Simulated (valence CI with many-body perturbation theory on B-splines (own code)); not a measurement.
The numbers below are computed, except where a source is named.
## Run record, Mc⁴⁴⁺

Level of theory: relativistic CI+MBPT: three valence electrons over a frozen Dirac-Fock core [Xe] 4f14, a basis of 6 s, 6 p, 5 d, 5 f, 1 g functions for each j, with the two-electron term Σ2, the three-electron term Σ3, Breit, model QED; selected single and double excitations, second order for the rest, scaled by the run's own slope (own B-spline code, finite nucleus).

Command, and the settings that its task file holds:

```sh
python run_cv.py task.json out
```

```
atom Mc  Z=115  mass_number=290  rms_radius_fm=6.1036
core [Xe] 4f14
valence 5d3
avg = 1
basis = S
breit = 1
cap = 10000
capref = 1200
cscale = 1
de = 0.0
dress = 0
eps = 2e-08
extrap = 1
h = 0.27
hh = 1
l2 = 3
lcore = 6
maxit = 60
n2 = 5
natural = 1
nlev = 21
nno = [3, 3, 3, 3, 1]
nroot = 26
nsp = [3, 3, 2, 2, 0]
pt2 = 1
qed = 1
rpa = 1
s1 = 0
s2 = 1
s3 = 1
screen = 1
tol = 2e-05
whole = 1
```

It took 49 s on 1 thread of Arm Neoverse V1, with other jobs on the host.

Log. The first blocks belong to the next ion, which gives the ionisation energy. Fields: 2J, parity (1 odd), roots, reference size, generating configurations, candidates as configurations/state functions, variational space P, stored matrix elements, Davidson steps; e2 is the range of second-order energies in hartree. The first line gives the box (bohr), its intervals, the orbitals and the steps of their self-consistent field. Window is the range of levels sought, series limit the energy at which the first omitted orbital would enter, core excitation an estimate of the first excitation out of the core, left out the lowest levels not solved, and shifts from estimates the range by which levels moved from their first estimate, all in cm⁻¹.

```
rmax 4.2 intervals 58 orbitals 40 references ['5d3', '5d2 5f', '5d2 6s', '5d2 6p', '5d 5f2'] scf 3 t 1.5
2J=4 par=0 roots 2 ref 42 generators 2 cand 293/293 P 272/272 nnz 0 it 0
2J=4 par=0 roots 2 ref 42 generators 3 cand 63/63 P 324/324 nnz 0 it 0
   second order: generators 7 cand 11/11 e2 -0.00000 -0.00000
2J=0 par=0 roots 2 ref 17 generators 3 cand 108/108 P 124/124 nnz 0 it 0
2J=0 par=0 roots 2 ref 17 generators 4 cand 1/1 P 124/124 nnz 0 it 0
   second order: generators 8 cand 1/1 e2 -0.00000 -0.00000
reference levels 307, estimated 19, window 1135855 1/cm; series limit 4130864, core excitation 1419819
2J=3 par=0 roots 5 ref 24 generators 6 cand 631/1454 P 632/1586 nnz 0 it 4
2J=3 par=0 roots 5 ref 24 generators 10 cand 1065/2448 P 792/1988 nnz 0 it 4
   second order: generators 19 cand 1463/3122 e2 -0.00001 -0.00000
2J=5 par=0 roots 5 ref 28 generators 4 cand 685/1852 P 637/1842 nnz 0 it 4
2J=5 par=0 roots 5 ref 28 generators 8 cand 868/2460 P 783/2258 nnz 0 it 4
   second order: generators 16 cand 1344/3659 e2 -0.00001 -0.00000
2J=1 par=0 roots 2 ref 13 generators 2 cand 318/501 P 537/850 nnz 0 it 0
2J=1 par=0 roots 2 ref 13 generators 5 cand 733/1165 P 691/1108 nnz 0 it 0
   second order: generators 11 cand 1174/1754 e2 -0.00000 -0.00000
2J=9 par=0 roots 3 ref 22 generators 3 cand 265/574 P 503/1301 nnz 0 it 3
2J=9 par=0 roots 3 ref 22 generators 7 cand 814/2126 P 588/1515 nnz 0 it 4
   second order: generators 13 cand 1393/3828 e2 -0.00000 -0.00000
2J=7 par=0 roots 3 ref 25 generators 2 cand 351/887 P 570/1594 nnz 0 it 3
2J=7 par=0 roots 3 ref 25 generators 6 cand 886/2575 P 710/1965 nnz 0 it 5
   second order: generators 11 cand 1410/4118 e2 -0.00001 -0.00000
2J=11 par=0 roots 1 ref 14 generators 1 cand 234/451 P 340/738 nnz 0 it 0
2J=11 par=0 roots 1 ref 14 generators 2 cand 712/1650 P 402/884 nnz 0 it 0
   second order: generators 6 cand 1272/3126 e2 -0.00000 -0.00000
left out: unestimated 2150874, estimated none, shifts from estimates -14 to 1
operators 5.5
```

The Davidson iterations converged. The settings are bad on purpose, so the numbers may not be properties of the ion.

The last digits are not significant, and no measured levels were compared; by estimate large intervals hold to a few tenths of a per cent, small ones and those within an open d or f shell to about a per cent. The list stops below the first excitations out of the core. Only levels of the ground parity were solved; by the run's estimate the other parity begins above the list, which can be wrong where configurations are misplaced. The start configuration was taken from a lighter ion of the sequence.

```
Valence energy                            : -195.657 hartree
Ionisation energy                         : 1726 eV
Reference configurations for the orbitals : 5d3, 5d2 5f, 5d2 6s, 5d2 6p, 5d 5f2
Radial orbitals                           : 40
Box radius                                : 4.188 bohr
Largest variational space                 : 2258
Lowest levels                             : (5d3/2^3) J=3/2 0.00, (5d3/2^2 5d5/2) J=5/2 [a] 44.62, (5d3/2^2 5d5/2) J=3/2 46.36, (5d3/2^2 5d5/2) J=1/2 48.30, (5d3/2^2 5d5/2) J=9/2 48.31, (5d3/2^2 5d5/2) J=7/2 48.42, (5d3/2^2 5d5/2) J=5/2 [b] 56.47, (5d3/2 5d5/2^2) J=7/2 [a] 92.27, (5d3/2 5d5/2^2) J=9/2 94.22, (5d3/2 5d5/2^2) J=3/2 [a] 95.46, (5d3/2 5d5/2^2) J=1/2 96.49, (5d3/2 5d5/2^2) J=5/2 [a] 96.54, (5d3/2 5d5/2^2) J=11/2 97.46, (5d3/2 5d5/2^2) J=7/2 [b] 100.09 eV
```

Levels are named by their leading jj configuration (3d3/2^4 stands for four electrons in 3d with j = 3/2), which in mixed levels can hold well under half, so a name can repeat and another be missing. Letters in brackets count levels of one name in rising energy.
